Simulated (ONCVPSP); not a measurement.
Pseudopotential generation for U: ONCV, PBE, fully relativistic.

ONCVPSP 4.0.1 was run on this input:

```
# ATOM AND REFERENCE CONFIGURATION
# atsym  z   nc   nv     iexc    psfile
  U 92.00   13    5        4      upf
#
#   n    l    f
    1    0    2.00
    2    0    2.00
    2    1    6.00
    3    0    2.00
    3    1    6.00
    3    2   10.00
    4    0    2.00
    4    1    6.00
    4    2   10.00
    4    3   14.00
    5    0    2.00
    5    1    6.00
    5    2   10.00
    5    3    2.00
    6    0    2.00
    6    1    6.00
    6    2    2.00
    7    0    2.00
#
# PSEUDOPOTENTIAL AND OPTIMIZATION
# lmax
    3
#
#   l,   rc,      ep,       ncon, nbas, qcut
    0    2.40    0.00    4    7    6.40
    1    2.30    0.00    4    8    6.40
    2    3.60    0.00    4    9    4.30
    3    1.30    0.00    3    7    9.40
#
# LOCAL POTENTIAL
# lloc, lpopt,  rc(5),   dvloc0
    4    5    1.10    3.00
#
# VANDERBILT-KLEINMAN-BYLANDER PROJECTORs
# l, nproj, debl
    0    2    1.80
    1    3    2.70
    2    1    1.20
    3    2    2.00
#
# MODEL CORE CHARGE
# icmod, fcfact, rcfact
    0    0.00    0.00
#
# LOG DERIVATIVE ANALYSIS
# epsh1, epsh2, depsh
   -3.00    5.00    0.02
#
# OUTPUT GRID
# rlmax, drl
    6.00    0.01
#
# TEST CONFIGURATIONS
# ncnf
    4
# nvcnf
#   n    l    f
    5
    5    3    3.00
    6    0    2.00
    6    1    6.00
    6    2    1.00
    7    0    2.00
#
    5
    5    3    3.00
    6    0    2.00
    6    1    6.00
    6    2    1.00
    7    0    1.00
#
    5
    5    3    3.00
    6    0    2.00
    6    1    6.00
    6    2    1.00
    7    0    0.00
#
    5
    5    3    2.00
    6    0    2.00
    6    1    6.00
    6    2    1.00
    7    0    2.00
#
```

Command:

```bash
oncvpspr.x < U.dat > U.out
```

Resulting log (shortened: citation, most of the input echo, consistency checks and plot data are left out):

```
ONCVPSP  (Optimized Norm-Conservinng Vanderbilt PSeudopotential)
relativistic version 4.0.1

#   n    l    f        energy (Ha)
    1    0    2.00    -4.2570201D+03
    2    0    2.00    -7.9512639D+02
    2    1    6.00    -6.2574841D+02    -7.6649041D+02
    3    0    2.00    -2.0082967D+02
    3    1    6.00    -1.5543487D+02    -1.8786473D+02
    3    2   10.00    -1.2842592D+02    -1.3500058D+02
    4    0    2.00    -5.1295073D+01
    4    1    6.00    -3.7008572D+01    -4.5463315D+01
    4    2   10.00    -2.6195729D+01    -2.7749558D+01
    4    3   14.00    -1.3627519D+01    -1.4032306D+01
    5    0    2.00    -1.1517663D+01
    5    1    6.00    -7.2559836D+00    -9.2576029D+00
    5    2   10.00    -3.6540414D+00    -3.9522480D+00
    5    3    2.00    -2.1302743D-01    -2.4662818D-01
    6    0    2.00    -1.8503776D+00
    6    1    6.00    -8.4408654D-01    -1.1861114D+00
    6    2    2.00    -1.0552278D-01    -1.2759045D-01
    7    0    2.00    -1.6901130D-01

Reference configufation results
  iterations    25
  all-electron total energy (Ha)   -2.80828004D+04

Begin loop to  construct optimized pseudo wave functions
and semi-local pseudopoentials for all angular momenta

Calculating optimized projector #   1

 for l=   0

    Fraction of norm inside rc  0.964576
    Optimizing pswf for qcut=   6.40 a_B^-1,  ecut=  20.48 Ha
    Residual kinetic energy error=  9.18D-08 Ha

    Energy error per electron        Cutoff
         Ha          eV             Ha
         0.01000     0.27211        9.28
         0.00100     0.02721       12.24
         0.00010     0.00272       14.63
         0.00001     0.00027       16.60

Calculating optimized projector #   2

 for l=   0

    Fraction of norm inside rc  0.092465
    Optimizing pswf for qcut=   6.40 a_B^-1,  ecut=  20.48 Ha
    Residual kinetic energy error=  4.74D-08 Ha

    Energy error per electron        Cutoff
         Ha          eV             Ha
         0.01000     0.27211        7.89
         0.00100     0.02721       11.40
         0.00010     0.00272       14.17
         0.00001     0.00027       16.42

   Wellstate for l =  1  n =  8 kap= -2
     eigenvalue =   1.8559
     asymptotic potential =   2.3559
     half-point radius =  3.9492

   Wellstate for l =  1  n =  9 kap= -2
     eigenvalue =   4.5559
     asymptotic potential =   5.0559
     half-point radius =  3.6460

Calculating optimized projector #   1

 for l=   1

    Fraction of norm inside rc  0.788553
    Optimizing pswf for qcut=   6.40 a_B^-1,  ecut=  20.48 Ha
    Residual kinetic energy error=  1.56D-07 Ha

    Energy error per electron        Cutoff
         Ha          eV             Ha
         0.01000     0.27211        9.42
         0.00100     0.02721       12.87
         0.00010     0.00272       15.53
         0.00001     0.00027       17.50

Calculating optimized projector #   2

 for l=   1

    Fraction of norm inside rc  0.150045
    Optimizing pswf for qcut=   6.40 a_B^-1,  ecut=  20.48 Ha
    Residual kinetic energy error=  2.32D-06 Ha

    Energy error per electron        Cutoff
         Ha          eV             Ha
         0.01000     0.27211       11.17
         0.00100     0.02721       15.01
         0.00010     0.00272       17.45
         0.00001     0.00027       19.44

Calculating optimized projector #   3

 for l=   1

    Fraction of norm inside rc  0.153556
    Optimizing pswf for qcut=   6.40 a_B^-1,  ecut=  20.48 Ha
    Residual kinetic energy error=  1.45D-04 Ha

    Energy error per electron        Cutoff
         Ha          eV             Ha
         0.01000     0.27211       13.46
         0.00100     0.02721       17.41
         0.00010     0.00272       21.60
         0.00001     0.00027       38.28

   Wellstate for l =  1  n =  8 kap=  1
     eigenvalue =   1.5139

   Wellstate for l =  1  n =  9 kap=  1
     eigenvalue =   4.4288

Calculating optimized projector #   1

 for l=   1

    Fraction of norm inside rc  0.892391
    Optimizing pswf for qcut=   6.40 a_B^-1,  ecut=  20.48 Ha
    Residual kinetic energy error=  2.25D-07 Ha

    Energy error per electron        Cutoff
         Ha          eV             Ha
         0.01000     0.27211        8.42
         0.00100     0.02721       12.75
         0.00010     0.00272       15.57
         0.00001     0.00027       17.63

Calculating optimized projector #   2

 for l=   1

    Fraction of norm inside rc  0.194714
    Optimizing pswf for qcut=   6.40 a_B^-1,  ecut=  20.48 Ha
    Residual kinetic energy error=  5.35D-06 Ha

    Energy error per electron        Cutoff
         Ha          eV             Ha
         0.01000     0.27211       10.73
         0.00100     0.02721       15.25
         0.00010     0.00272       17.87
         0.00001     0.00027       20.09

Calculating optimized projector #   3

 for l=   1

    Fraction of norm inside rc  0.170052
    Optimizing pswf for qcut=   6.40 a_B^-1,  ecut=  20.48 Ha
    Residual kinetic energy error=  2.20D-04 Ha

    Energy error per electron        Cutoff
         Ha          eV             Ha
         0.01000     0.27211       13.54
         0.00100     0.02721       17.78
         0.00010     0.00272       25.29
         0.00001     0.00027       50.95

Calculating optimized projector #   1

 for l=   2

    Fraction of norm inside rc  0.713078
    Optimizing pswf for qcut=   4.30 a_B^-1,  ecut=   9.23 Ha
    Residual kinetic energy error=  1.90D-08 Ha

    Energy error per electron        Cutoff
         Ha          eV             Ha
         0.01000     0.27211        3.50
         0.00100     0.02721        4.92
         0.00010     0.00272        6.22
         0.00001     0.00027        7.12

Calculating optimized projector #   1

 for l=   2

    Fraction of norm inside rc  0.763292
    Optimizing pswf for qcut=   4.30 a_B^-1,  ecut=   9.23 Ha
    Residual kinetic energy error=  4.57D-08 Ha

    Energy error per electron        Cutoff
         Ha          eV             Ha
         0.01000     0.27211        3.80
         0.00100     0.02721        5.23
         0.00010     0.00272        6.47
         0.00001     0.00027        7.41

   Wellstate for l =  3  n =  6 kap= -4
     eigenvalue =   1.7870
     asymptotic potential =   2.2870
     half-point radius =  2.5708

Calculating optimized projector #   1

 for l=   3

    Fraction of norm inside rc  0.508404
    Optimizing pswf for qcut=   9.40 a_B^-1,  ecut=  44.23 Ha
    Residual kinetic energy error=  7.46D-04 Ha

    Energy error per electron        Cutoff
         Ha          eV             Ha
         0.01000     0.27211       36.15
         0.00100     0.02721       43.49
         0.00010     0.00272      123.09

Calculating optimized projector #   2

 for l=   3

    Fraction of norm inside rc  0.165721
    Optimizing pswf for qcut=   9.40 a_B^-1,  ecut=  44.23 Ha
    Residual kinetic energy error=  1.18D-03 Ha

    Energy error per electron        Cutoff
         Ha          eV             Ha
         0.01000     0.27211       37.18
         0.00100     0.02721       44.75
         0.00010     0.00272       71.76
         0.00001     0.00027      139.93

   Wellstate for l =  3  n =  6 kap=  3
     eigenvalue =   1.7534

Calculating optimized projector #   1

 for l=   3

    Fraction of norm inside rc  0.530624
    Optimizing pswf for qcut=   9.40 a_B^-1,  ecut=  44.23 Ha
    Residual kinetic energy error=  8.69D-04 Ha

    Energy error per electron        Cutoff
         Ha          eV             Ha
         0.01000     0.27211       36.42
         0.00100     0.02721       44.00
         0.00010     0.00272      126.10

Calculating optimized projector #   2

 for l=   3

    Fraction of norm inside rc  0.164059
    Optimizing pswf for qcut=   9.40 a_B^-1,  ecut=  44.23 Ha
    Residual kinetic energy error=  1.33D-03 Ha

    Energy error per electron        Cutoff
         Ha          eV             Ha
         0.01000     0.27211       37.55
         0.00100     0.02721       45.12
         0.00010     0.00272       76.78
         0.00001     0.00027      141.56

Construct Vanderbilt / Kleinmman-Bylander projectors

B matrix Hermiticity error, ll=  0  kap= -1
   1   2    1.7269D-04

  Orthonormal projector coefficients  1.1787E+01  1.3129E+00

B matrix Hermiticity error, ll=  1  kap= -2
   1   2   -3.1393D-04
   1   3    5.1621D-04
   2   3    2.5588D-04

  Orthonormal projector coefficients  1.4117E+01  2.3759E+00  2.6098E-01

B matrix Hermiticity error, ll=  1  kap=  1
   1   2   -3.9750D-04
   1   3    6.7239D-04
   2   3    2.9888D-04

  Orthonormal projector coefficients  1.4655E+01  2.8714E+00  3.4912E-01

B matrix Hermiticity error, ll=  3  kap= -4
   1   2    4.7474D-04

  Orthonormal projector coefficients -5.1231E+00 -1.9369E+00

B matrix Hermiticity error, ll=  3  kap=  3
   1   2    4.9139D-04

  Orthonormal projector coefficients -5.0386E+00 -1.9936E+00

 Orthonormal scalar projector coefficients, l =  1
  1.4145E+01  2.6273E+00  3.3138E-01  2.1238E-02  3.1243E-03  6.9649E-05

 Orthonormal spin-orbit projector coefficients, l =  1
 -2.3540E+00  1.5355E+00  1.3653E-01 -7.6816E-02  1.2178E-02 -9.8629E-04

 Orthonormal scalar projector coefficients, l =  2
  3.6520E+00  1.5591E-03

 Orthonormal spin-orbit projector coefficients, l =  2
 -1.1061E-01  3.4316E-02

 Orthonormal scalar projector coefficients, l =  3
 -5.0856E+00 -1.9609E+00 -1.2408E-03 -3.0975E-04

 Orthonormal spin-orbit projector coefficients, l =  3
  5.1336E-02 -4.9552E-02 -1.8710E-02  8.9478E-03

Pseudoatom total energy  -51.195174

Diagnostic tests using Vanderbilt-Kleinman-Bylander pseudopotentials
  relativistic with J = L +/- 1/2 projectors

   l  kap   rcore       rmatch      e in        delta e    norm test   slope test

   0  -1   2.4021177   2.4750512  -1.8503776   0.0000013   1.0001533   1.0001449
   0  -1   2.4021177   2.4750512  -0.1690113   0.0000015   1.0000268   1.0000215

   1  -2   2.3036071   2.3735496  -0.8440865  -0.0000023   1.0000987   1.0001102
   1   1   2.3036071   2.3735496  -1.1861114   0.0000002   1.0001246   1.0001246
   1  -2   2.3036071   2.3735496   1.8559135   0.0000507   1.0003262   1.0003262
   1   1   2.3036071   2.3735496   1.7287855   0.0000326   1.0002230   1.0002230
   1  -2   2.3036071   2.3735496   4.5559135   0.0000336   1.0003831   1.0003831
   1   1   2.3036071   2.3735496   4.4151800   0.0001453   1.0000255   1.0000255

   2  -3   3.6079206   3.7174649  -0.1055228  -0.0000003   0.9999992   1.0000051
   2   2   3.6079206   3.7174649  -0.1275904   0.0000001   1.0000004   0.9999990

   3  -4   1.3049692   1.3445908  -0.2130274  -0.0001492   1.0001039   0.9997287
   3   3   1.3049692   1.3445908  -0.2466282  -0.0000723   1.0001374   0.9995731
   3  -4   1.3049692   1.3445908   1.7869726  -0.0000953   1.0005297   1.0005297
   3   3   1.3049692   1.3445908   1.7684508  -0.0000841   1.0005263   1.0005263

Diagnostic tests using Vanderbilt-Kleinman-Bylander pseudopotentials
  relativistic with scalar and spin-orbit non-local projectors

   l  kap   rcore       rmatch      e in        delta e    norm test   slope test

   0  -1   2.4021177   2.4750512  -1.8503776   0.0000013   1.0001533   1.0001449
   0  -1   2.4021177   2.4750512  -0.1690113   0.0000015   1.0000268   1.0000215

   1  -2   2.3036071   2.3735496  -0.8440865  -0.0003314   1.0000224   0.9996310
   1   1   2.3036071   2.3735496  -1.1861114  -0.0002771   0.9999641   0.9997697
   1  -2   2.3036071   2.3735496   1.8559135  -0.0002280   1.0004494   1.0004494
   1   1   2.3036071   2.3735496   1.7287855  -0.0004719   1.0003111   1.0003111
   1  -2   2.3036071   2.3735496   4.5559135  -0.0004855   1.0003340   1.0003340
   1   1   2.3036071   2.3735496   4.4151800  -0.0002692   0.9999077   0.9999077

   2  -3   3.6079206   3.7174649  -0.1055228  -0.0002730   1.0006925   0.9986775
   2   2   3.6079206   3.7174649  -0.1275904  -0.0003207   1.0001001   0.9982529

   3  -4   1.3049692   1.3445908  -0.2130274   0.0000088   1.0001317   1.0001931
   3   3   1.3049692   1.3445908  -0.2466282   0.0000933   1.0001583   0.9999926
   3  -4   1.3049692   1.3445908   1.7869726   0.0002300   1.0005248   1.0005248
   3   3   1.3049692   1.3445908   1.7684508   0.0002432   1.0005216   1.0005216

Ghost test for J = L + 1/2

 Testing for bound ghosts
   n   l    E NL Schr. Eq   E Basis Diag.   E Cutoff

       0                      -10.051968     33.11  WARNING - GHOST(-)
   1   0       -1.850376       -1.850360     33.11
   2   0       -0.169010       -0.155987     33.11

   2   1       -0.844089       -0.844075     74.76

       2                       -0.314647     26.50  WARNING - GHOST(-)
   3   2       -0.105523       -0.105333     26.50

   4   3       -0.213177       -0.202715    173.53

 Testing for highly-localized positive-energy ghosts
       l    <radius>/rc     E Basis Diag.   E Cutoff

       1        0.198387        1.348053     74.76  WARNING - GHOST(+)

Ghost test for J = L - 1/2

 Testing for bound ghosts
   n   l    E NL Schr. Eq   E Basis Diag.   E Cutoff

       0                      -10.051968     33.11  WARNING - GHOST(-)
   1   0       -1.850376       -1.850360     33.11
   2   0       -0.169010       -0.155987     33.11

   2   1       -1.186111       -1.186108     74.76

   3   2       -0.127590       -0.127490     26.50

   4   3       -0.246700       -0.237824    173.53

 Testing for highly-localized positive-energy ghosts
       l    <radius>/rc     E Basis Diag.   E Cutoff

       1        0.198761        4.273626     74.76  WARNING - GHOST(+)

       2        0.222591       -0.062125     26.50  WARNING - GHOST(+)

Test configuration 0

   n   l kap    f        eae           eps        diff
   1   0  -1  2.0000-4257.02009122
   2   0  -1  2.0000 -795.12638981
   2   1  -2  4.0000 -625.74841044
   2   1   1  2.0000 -766.49040596
   3   0  -1  2.0000 -200.82966517
   3   1  -2  4.0000 -155.43487003
   3   1   1  2.0000 -187.86473286
   3   2  -3  6.0000 -128.42592108
   3   2   2  4.0000 -135.00058498
   4   0  -1  2.0000  -51.29507331
   4   1  -2  4.0000  -37.00857204
   4   1   1  2.0000  -45.46331513
   4   2  -3  6.0000  -26.19572910
   4   2   2  4.0000  -27.74955846
   4   3  -4  8.0000  -13.62751891
   4   3   3  6.0000  -14.03230559
   5   0  -1  2.0000  -11.51766318
   5   1  -2  4.0000   -7.25598358
   5   1   1  2.0000   -9.25760289
   5   2  -3  6.0000   -3.65404141
   5   2   2  4.0000   -3.95224801
   5   3  -4  1.1429   -0.21302743   -0.21317668   -1.49E-04
   5   3   3  0.8571   -0.24662818   -0.24670045   -7.23E-05
   6   0  -1  2.0000   -1.85037758   -1.85037629    1.30E-06
   6   1  -2  4.0000   -0.84408654   -0.84408886   -2.32E-06
   6   1   1  2.0000   -1.18611142   -1.18611122    2.02E-07
   6   2  -3  1.2000   -0.10552278   -0.10552311   -3.29E-07
   6   2   2  0.8000   -0.12759045   -0.12759037    7.34E-08
   7   0  -1  2.0000   -0.16901130   -0.16900981    1.48E-06

    Total energies and differences
      AE_ref= -2.80828004E+04  AE_tst= -2.80828004E+04  dif=  0.00E+00
      PS_ref= -5.11951737E+01  PS_tst= -5.11951737E+01  dif=  4.97E-14
      PSP excitation error= -4.97E-14

Test configuration 1

psatom_r: WARNING lschvkbb convergence error n,l,kap,iter=   3   2   2

ea(ii),et,emin,emax -1.242772E-01 -1.367049E-01 -1.367049E-01 -1.367049E-01

psatom_r: WARNING lschvkbb convergence error n,l,kap,iter=   4   3  -4

ea(ii),et,emin,emax -1.994460E-01 -1.795014E-01 -1.795014E-01 -1.795014E-01

psatom_r: WARNING lschvkbb convergence error n,l,kap,iter=   2   1  -2

ea(ii),et,emin,emax -8.352922E-01 -7.517630E-01 -7.517630E-01 -7.517630E-01

psatom_r: WARNING lschvkbb convergence error n,l,kap,iter=   3   2  -3

ea(ii),et,emin,emax -1.020397E-01 -1.122436E-01 -1.122436E-01 -1.122436E-01

psatom_r: WARNING lschvkbb convergence error n,l,kap,iter=   2   0  -1

ea(ii),et,emin,emax -1.672274E-01 -1.505047E-01 -1.505047E-01 -1.505047E-01
run_config_r: WARNING for fully non-local PS atom,
 WARNING no output for configuration 2

Test configuration 2

psatom_r: WARNING lschvkbb convergence error n,l,kap,iter=   3   2   2

ea(ii),et,emin,emax -1.447506E-01 -1.592257E-01 -1.592257E-01 -1.592257E-01

psatom_r: WARNING lschvkbb convergence error n,l,kap,iter=   4   3  -4

ea(ii),et,emin,emax -2.240933E-01 -2.016839E-01 -2.016839E-01 -2.016839E-01

psatom_r: WARNING lschvkbb convergence error n,l,kap,iter=   3   2  -3

ea(ii),et,emin,emax -1.261415E-01 -1.387557E-01 -1.387557E-01 -1.387557E-01

psatom_r: WARNING lschvkbb convergence error n,l,kap,iter=   4   3  -4

ea(ii),et,emin,emax -2.240933E-01 -2.016839E-01 -2.016839E-01 -2.016839E-01

psatom_r: WARNING lschvkbb convergence error n,l,kap,iter=   1   0  -1

ea(ii),et,emin,emax -1.720780E+00 -1.548702E+00 -1.548702E+00 -1.548702E+00

psatom_r: WARNING lschvkbb convergence error n,l,kap,iter=   2   1  -2

ea(ii),et,emin,emax -7.808942E-01 -8.589837E-01 -8.589837E-01 -8.589837E-01

psatom_r: WARNING lschvkbb convergence error n,l,kap,iter=   3   2  -3

ea(ii),et,emin,emax -1.261415E-01 -1.387557E-01 -1.387557E-01 -1.387557E-01

psatom_r: WARNING lschvkbb convergence error n,l,kap,iter=   2   0  -1

ea(ii),et,emin,emax -1.720351E-01 -1.548316E-01 -1.548316E-01 -1.548316E-01
run_config_r: WARNING for fully non-local PS atom,
 WARNING no output for configuration 3

Test configuration 3

psatom_r: WARNING lschvkbb convergence error n,l,kap,iter=   3   2   2

ea(ii),et,emin,emax -1.736121E-01 -1.909733E-01 -1.909733E-01 -1.909733E-01

psatom_r: WARNING lschvkbb convergence error n,l,kap,iter=   4   3  -4

ea(ii),et,emin,emax -2.579589E-01 -2.321630E-01 -2.321630E-01 -2.321630E-01

psatom_r: WARNING lschvkbb convergence error n,l,kap,iter=   3   2  -3

ea(ii),et,emin,emax -1.587115E-01 -1.745826E-01 -1.745826E-01 -1.745826E-01

psatom_r: WARNING lschvkbb convergence error n,l,kap,iter=   4   3  -4

ea(ii),et,emin,emax -2.579589E-01 -2.321630E-01 -2.321630E-01 -2.321630E-01

psatom_r: WARNING lschvkbb convergence error n,l,kap,iter=   1   0  -1

ea(ii),et,emin,emax -1.761967E+00 -1.585770E+00 -1.585770E+00 -1.585770E+00

psatom_r: WARNING lschvkbb convergence error n,l,kap,iter=   2   1  -2

ea(ii),et,emin,emax -8.217371E-01 -9.039109E-01 -9.039109E-01 -9.039109E-01

psatom_r: WARNING lschvkbb convergence error n,l,kap,iter=   3   2  -3

ea(ii),et,emin,emax -1.587115E-01 -1.745826E-01 -1.745826E-01 -1.745826E-01

psatom_r: WARNING lschvkbb convergence error n,l,kap,iter=   2   0  -1

ea(ii),et,emin,emax -2.056774E-01 -1.851096E-01 -1.851096E-01 -1.851096E-01
run_config_r: WARNING for fully non-local PS atom,
 WARNING no output for configuration 4

Test configuration 4

   n   l kap    f        eae           eps        diff
   1   0  -1  2.0000-4257.30278376
   2   0  -1  2.0000 -795.41070060
   2   1  -2  4.0000 -626.03275178
   2   1   1  2.0000 -766.77460260
   3   0  -1  2.0000 -201.11314954
   3   1  -2  4.0000 -155.71831832
   3   1   1  2.0000 -188.14826202
   3   2  -3  6.0000 -128.70957086
   3   2   2  4.0000 -135.28428028
   4   0  -1  2.0000  -51.57823802
   4   1  -2  4.0000  -37.29171854
   4   1   1  2.0000  -45.74648549
   4   2  -3  6.0000  -26.47889681
   4   2   2  4.0000  -28.03273730
   4   3  -4  8.0000  -13.91061253
   4   3   3  6.0000  -14.31540515
   5   0  -1  2.0000  -11.80031080
   5   1  -2  4.0000   -7.53864407
   5   1   1  2.0000   -9.54024976
   5   2  -3  6.0000   -3.93699374
   5   2   2  4.0000   -4.23514530
   5   3  -4  1.1429   -0.49235239   -0.48900547    3.35E-03
   5   3   3  0.8571   -0.52646668   -0.52290282    3.56E-03
   6   0  -1  2.0000   -2.13230405   -2.12920764    3.10E-03
   6   1  -2  4.0000   -1.11894560   -1.11772151    1.22E-03
   6   1   1  2.0000   -1.46547224   -1.46326638    2.21E-03
   6   2  -3  0.6000   -0.34881638   -0.34851630    3.00E-04
   6   2   2  0.4000   -0.37550566   -0.37570474   -1.99E-04
   7   0  -1  2.0000   -0.38521149   -0.38477399    4.38E-04

    Total energies and differences
      AE_ref= -2.80828004E+04  AE_tst= -2.80825675E+04  dif=  2.33E-01
      PS_ref= -5.11951737E+01  PS_tst= -5.09622759E+01  dif=  2.33E-01
      PSP excitation error=  2.90E-05
```

Note: ghosts flagged at negative energy: s at -273.5 eV, d5/2 at -8.6 eV, d3/2 at -1.69 eV; GHOST(+) flagged for p3/2 at 36.7 eV, p1/2 at 116.3 eV. A true bound ghost makes a file unfit for plane-wave use.

The run took about 7.4 s on one core of a shared server CPU.
